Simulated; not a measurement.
All-electron atom: Cs XIII in [Ar] 3d10 4s1 4p6 4d8 (not the ground configuration). Calculated with a radial shooting solver on a logarithmic mesh with Libxc functionals: non-relativistic Kohn-Sham, PBE, spin-polarised, spherical densities, point nucleus; open shells are filled with parallel spins first (spin-orbit coupling, left out, can overturn this in heavy ions); relativity is left out, which matters for an element this heavy.

Unscreened Slater integrals over Kohn-Sham orbitals (hartree). They are taken over the spin-up orbitals.

F0(4d,4d): 1.1757
F2(4d,4d): 0.60558
F4(4d,4d): 0.40826
F0(4d,4p): 1.2074
F2(4d,4p): 0.62692
G1(4d,4p): 0.79394
G3(4d,4p): 0.50107
F0(4d,4s): 1.2222
G2(4d,4s): 0.61695
F0(4d,3d): 1.5383
F2(4d,3d): 0.38304
F4(4d,3d): 0.18169
G0(4d,3d): 0.12262
G2(4d,3d): 0.14870
G4(4d,3d): 0.11515
F0(4p,4p): 1.2433
F2(4p,4p): 0.65721
F0(4p,4s): 1.2593
G1(4p,4s): 0.86293
F0(4p,3d): 1.5962
F2(4p,3d): 0.40696
G1(4p,3d): 0.13036
G3(4p,3d): 0.12877
F0(4s,4s): 1.2763
F0(4s,3d): 1.6248
G2(4s,3d): 0.13212
F0(3d,3d): 3.3229
F2(3d,3d): 1.6772
F4(3d,3d): 1.0750

Derived for the open shells (J is the average intra-shell exchange parameter used in DFT+U). 4d: Racah B = F2/49 - 5 F4/441 = 0.007730 hartree, C = 35 F4/441 = 0.03240 hartree, C/B = 4.19, F4/F2 = 0.674, J = (F2 + F4)/14 = 0.07242 hartree.

The run behind this took 0.12 s of wall time on one thread (processor not recorded).
